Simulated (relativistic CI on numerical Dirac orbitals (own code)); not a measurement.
## Level scheme of Es⁹²⁺

Computed by Dirac-Coulomb-Breit CI, separate exchange-only KLI orbitals for each configuration, model QED (radiative potential, 1s self-energy scaled to tabulated hydrogen-like ionisation energies), unscaled Slater integrals (own radial code, finite nucleus).

CI space (outside the closed core 1s2): 2s2 2p3, 2s 2p4, 2p5, 2s2 2p2 3s, 2s2 2p2 3p, 2s2 2p2 3d, 2p4 3s, 2p4 3p, 2p4 3d, 2s 2p3 3s, 2s 2p3 3p, 2s 2p3 3d, 2s2 2p2 4s, 2s2 2p2 4p, 2s2 2p2 4d, 2s2 2p2 4f, 2s2 2p 3s2, 2s2 2p 3s 3p, 2s2 2p 3s 3d, 2s2 2p2 5s, 2s2 2p 3p2, 2s2 2p2 5p, 2s2 2p2 5d, 2s2 2p2 5f, 2s2 2p2 5g, 2s2 2p 3p 3d, 2s 2p3 4s, 2s 2p2 3s2, 2s2 2p 3d2, 2s 2p3 4p, 2s 2p3 4d, 2s 2p3 4f, 2s 2p2 3s 3p, 2s 2p2 3s 3d, 2s 2p2 3p2, 2s 2p2 3p 3d. Levels of other configurations are missing.

The lowest level is 2s2 2p3 2P°_3/2, with 50 % of that term; Hund's rules for 2s2 2p3 give 4S° with J = 3/2, of which the calculation keeps J, while another term leads.

```
No.  Configuration  Term    J   E (Ry)    %  Landé g  Lifetime (s)     jj configuration (%)
  1        2s2 2p3   2P°  3/2     0.00   50    1.272                            2p3/2 (100)
  2        2s2 2p3   4S°  3/2   420.30   56    1.407      6.40e-13      2p1/2 2p3/2^2 (100)
  3        2s2 2p3   2D°  5/2   421.67  100    1.127      3.42e-12      2p1/2 2p3/2^2 (100)
  4        2s2 2p3   2P°  1/2   428.29  100    0.565      1.20e-12      2p1/2 2p3/2^2 (100)
  5         2s 2p4    4P  5/2   462.15   68    1.399      1.50e-14         2s 2p3/2^2 (100)
  6         2s 2p4    2S  1/2   474.32   66    1.915      4.52e-15         2s 2p3/2^2 (100)
  7         2s 2p4    2P  3/2   474.46   54    1.140      2.34e-15         2s 2p3/2^2 (100)
  8        2s2 2p3   2P°  3/2   850.67   50    1.262      2.22e-13             2p3/2^3 (99)
  9         2s 2p4    4P  3/2   886.41   87    1.567      4.69e-15   2s 2p1/2 2p3/2^3 (100)
 10         2s 2p4    2D  5/2   889.53   68    1.249      4.74e-15   2s 2p1/2 2p3/2^3 (100)
 11         2s 2p4    2P  1/2   898.19   66    1.302      1.96e-15   2s 2p1/2 2p3/2^3 (100)
 12         2s 2p4    2D  3/2   898.29   57    0.958      1.98e-15   2s 2p1/2 2p3/2^3 (100)
 13            2p5   2P°  3/2   944.51   99    1.267      1.58e-15             2p3/2^3 (99)
 14     2s2 2p2 3s    4P  1/2  1134.25   45    1.963      9.07e-16         2p1/2^2 3s (100)
 15     2s2 2p2 3p   2P°  1/2  1146.92   48    0.624      6.02e-14      2p1/2^2 3p1/2 (100)
 16     2s2 2p2 3p   2P°  3/2  1272.12   36    1.305      2.34e-14      2p1/2^2 3p3/2 (100)
 17     2s2 2p2 3d    2D  3/2  1281.13   44    0.770      1.14e-15      2p1/2^2 3d3/2 (100)
 18     2s2 2p2 3d    2D  5/2  1309.78   38    1.174      2.01e-16      2p1/2^2 3d5/2 (100)
 19         2s 2p4    4P  1/2  1322.34   43    1.875      2.30e-15         2s 2p3/2^4 (100)
 20            2p5   2P°  1/2  1369.02  100    0.565      1.17e-15      2p1/2 2p3/2^4 (100)
 21     2s2 2p2 3s    4P  3/2  1557.31   88    1.625      1.53e-15     2p1/2 2p3/2 3s (100)
 22     2s2 2p2 3s    2P  1/2  1558.43   67    1.268      6.78e-16     2p1/2 2p3/2 3s (100)
 23     2s2 2p2 3s    2D  5/2  1558.48   66    1.267      1.35e-15     2p1/2 2p3/2 3s (100)
 24     2s2 2p2 3s    2D  3/2  1559.37   64    0.909      7.13e-16     2p1/2 2p3/2 3s (100)
 25     2s2 2p2 3p   4P°  1/2  1569.58   50    1.710      8.85e-14  2p1/2 2p3/2 3p1/2 (100)
 26     2s2 2p2 3p   4D°  3/2  1569.92   53    1.090      7.78e-14  2p1/2 2p3/2 3p1/2 (100)
 27     2s2 2p2 3p   2F°  5/2  1570.60   51    1.001      6.61e-14  2p1/2 2p3/2 3p1/2 (100)
 28     2s2 2p2 3p   2P°  3/2  1576.75   43    1.266      4.07e-14   2p1/2 2p3/2 3p1/2 (99)
 29      2s 2p3 3s   4P°  5/2  1594.91   49    1.540      1.80e-15        2s 2p3/2 3s (100)
 30      2s 2p3 3s   2P°  3/2  1598.41   36    1.371      7.68e-16         2s 2p3/2 3s (99)
```

Energies count from the lowest computed level; ° marks odd parity; lifetimes are radiative, by E1, M1, E2, M2 decay to levels of this space only. Filled j subshells are mostly left out of the jj labels.

The mean weight of the leading LS term, summed over parents, in these 30 levels is 61 %, and that of the leading jj configuration (from the same eigenvectors) 100 %, so jj coupling describes them better and the LS labels are nominal.

At this charge energies of transitions that change n are usually good to better than 1 %, and those within a shell (Δn = 0) to a few per cent.

LS names give the leading component of a level, which can be under half, so a name can repeat, a term be missing and a line seem to break the LS rules.

The run behind this took 3.2 s of wall time on one thread (processor not recorded).
